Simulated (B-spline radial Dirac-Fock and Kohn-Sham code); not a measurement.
Scattering functions of U⁶²⁺

System: U⁶²⁺, configuration [Ar] 3d10 4s2.

These are calculated numbers from a radial finite-basis atomic code; the model is Dirac-Fock orbitals of the configuration average with a finite nucleus. f₀ is the Fourier transform of the spherical electron density, S the Waller-Hartree incoherent function, and s = sin θ/λ. The electron scattering factor follows from the Mott-Bethe formula f_e = 0.023934 Å⁻¹·(Z − f₀)/s².

```csv
s (Å⁻¹),f₀,S,f_e (Å)
0,30.000,0.000,–
0.05,29.989,0.013,593.672
0.1,29.954,0.052,148.500
0.15,29.898,0.117,66.060
0.2,29.818,0.207,37.206
0.25,29.717,0.320,23.851
0.3,29.594,0.457,16.596
0.35,29.450,0.615,12.221
0.4,29.285,0.793,9.381
0.45,29.101,0.989,7.434
0.5,28.897,1.202,6.041
0.6,28.435,1.670,4.226
0.7,27.906,2.183,3.131
0.8,27.317,2.727,2.419
0.9,26.677,3.290,1.930
1,25.994,3.864,1.580
1.1,25.275,4.440,1.320
1.2,24.530,5.014,1.121
1.4,22.987,6.146,0.843
1.6,21.418,7.254,0.660
1.8,19.868,8.339,0.533
2,18.367,9.399,0.441
2.5,14.961,11.896,0.295
3,12.145,14.082,0.212
3.5,9.925,15.960,0.160
4,8.251,17.602,0.125
5,6.188,20.317,0.082
6,5.150,22.364,0.058
```

f₀ starts at the number of electrons, 30, and has fallen to half at s ≈ 2.49 Å⁻¹. The sum of ⟨r²⟩ over the electrons is 0.6194 bohr². For an ion f_e diverges as s goes to zero, because of the net charge.
